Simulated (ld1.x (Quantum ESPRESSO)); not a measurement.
# Scattering properties, TM potential for Mn (Z = 25)

| Property | Result |
| --- | --- |
| Element | Mn |
| Generator | ld1.x (Quantum ESPRESSO) 7.5 |
| Type | norm-conserving Troullier–Martins (Kleinman–Bylander form) |
| Functional | LDA (PZ) |
| Relativity | scalar-relativistic |
| Frozen core | [Ne] |
| Valence charge | 15 |
| Reference configuration | 3s2 3p6 3d5 4s1 4p0 (charge +1) |
| Partial waves | 3s (bound): rc 0.90 bohr; 3d (bound): rc 1.55 bohr; 3p (bound): rc 1.45 bohr |
| Local potential | the p channel |
| Core correction | none |

Occupied shells without a wave of their own: 4s. They enter only through the test configuration that unscreens the potential.

The phase is arctan(r·u′/u) with u = r·R(r), unwrapped; energies in Ry, scanned from -9 to 5 Ry. A pole is an energy at which the radial function vanishes at the test radius. The pseudo phase is shifted by a multiple of π to meet the all-electron one at the reference energy, and phase errors are pseudo minus all-electron; the curves can meet again beyond the range given. Levels narrower than the energy grid can be missing from the lists of poles.

| channel | radius (bohr) | reference energy (Ry) | poles, all-electron | poles, pseudo | unbroken range about the reference energy with phases within 0.05 rad | phase error 1 Ry above the reference energy (rad) |
| --- | --- | --- | --- | --- | --- | --- |
| s | 1.69 | -6.89 | -6.52 | -6.52 | below 0.3 | -0.000 |
| p | 1.69 | -4.62 | -4.08 | -4.08 | below 2.1 | -0.000 |
| d | 1.69 | -1.12 | -0.17 | -0.15 | below 2.8 | +0.004 |

Phases in the d channel:

| E (Ry) | all-electron | pseudo |
| --- | --- | --- |
| -9.00 | 1.365 | 1.365 |
| -8.76 | 1.362 | 1.362 |
| -8.52 | 1.359 | 1.359 |
| -8.28 | 1.355 | 1.356 |
| -8.04 | 1.352 | 1.352 |
| -7.80 | 1.348 | 1.348 |
| -7.56 | 1.344 | 1.344 |
| -7.32 | 1.340 | 1.340 |
| -7.08 | 1.335 | 1.335 |
| -6.84 | 1.330 | 1.331 |
| -6.60 | 1.325 | 1.325 |
| -6.36 | 1.319 | 1.320 |
| -6.12 | 1.313 | 1.314 |
| -5.88 | 1.307 | 1.308 |
| -5.64 | 1.300 | 1.301 |
| -5.40 | 1.292 | 1.293 |
| -5.16 | 1.284 | 1.285 |
| -4.92 | 1.274 | 1.275 |
| -4.68 | 1.264 | 1.265 |
| -4.44 | 1.252 | 1.253 |
| -4.20 | 1.239 | 1.240 |
| -3.96 | 1.224 | 1.225 |
| -3.72 | 1.206 | 1.207 |
| -3.48 | 1.184 | 1.186 |
| -3.24 | 1.159 | 1.160 |
| -3.00 | 1.126 | 1.128 |
| -2.76 | 1.084 | 1.086 |
| -2.52 | 1.027 | 1.030 |
| -2.28 | 0.945 | 0.948 |
| -2.04 | 0.816 | 0.820 |
| -1.80 | 0.594 | 0.599 |
| -1.56 | 0.182 | 0.186 |
| -1.32 | -0.443 | -0.442 |
| -1.08 | -0.961 | -0.961 |
| -0.84 | -1.250 | -1.249 |
| -0.60 | -1.412 | -1.410 |
| -0.36 | -1.513 | -1.510 |
| -0.12 | -1.584 | -1.580 |
| 0.12 | -1.637 | -1.632 |
| 0.36 | -1.680 | -1.674 |
| 0.60 | -1.717 | -1.709 |
| 0.84 | -1.750 | -1.741 |
| 1.08 | -1.781 | -1.770 |
| 1.32 | -1.811 | -1.798 |
| 1.56 | -1.841 | -1.825 |
| 1.80 | -1.873 | -1.853 |
| 2.04 | -1.906 | -1.882 |
| 2.28 | -1.943 | -1.914 |
| 2.52 | -1.984 | -1.948 |
| 2.76 | -2.032 | -1.986 |
| 3.00 | -2.087 | -2.029 |
| 3.24 | -2.154 | -2.078 |
| 3.48 | -2.237 | -2.137 |
| 3.72 | -2.340 | -2.207 |
| 3.96 | -2.471 | -2.293 |
| 4.20 | -2.638 | -2.399 |
| 4.44 | -2.846 | -2.531 |
| 4.68 | -3.089 | -2.693 |
| 4.92 | -3.346 | -2.889 |

Run time: the run behind this took 2.1 s (wall time) on one thread (processor not recorded).
